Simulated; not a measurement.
Q: These are the eigenvalues of the occupied orbitals of an atom or ion with whole-number occupations (eV). Calculated with a radial shooting solver on a logarithmic mesh with Libxc functionals: scalar-relativistic Kohn-Sham, LDA (Slater exchange, VWN5 correlation), spin-polarised, spherical densities, finite nucleus; Fermi nuclear charge, rms radius of each element as measured or else 0.836 A^(1/3) + 0.57 fm.

| orbital | eigenvalue |
|---|---|
| 1s down | -152353.8 |
| 1s up | -152353.7 |
| 2s up | -31707.79 |
| 2s down | -31707.31 |
| 2p up | -25766.53 |
| 2p down | -25766.05 |
| 3s up | -10081.23 |
| 3s down | -10073.38 |
| 3p up | -8461.932 |
| 3p down | -8453.357 |
| 3d up | -7288.958 |
| 3d down | -7282.073 |
| 4s up | -4318.994 |
| 4s down | -4308.217 |
| 4p up | -3754.583 |
| 4p down | -3744.814 |
| 4d up | -3294.869 |
| 4d down | -3285.163 |
| 4f up | -2884.094 |

Which element is it, and in what charge state? The configuration may be excited. Open shells, if any, are filled with parallel spins first.

A: Z = 102, nobelium, charge +52: No52+ in [Kr] 4d10 4f4. The list shows which subshells hold electrons but not how many an open one holds; the 1s level, -5598.9 hartree, gives Z - s = 105.8 by -(Z - s)^2/2, which with screening and relativity narrows Z to a few neighbours, and the depths of the outer levels then fix element, charge and occupations together.

The run behind this needed 0.2 s (wall time) on one thread (processor not recorded).
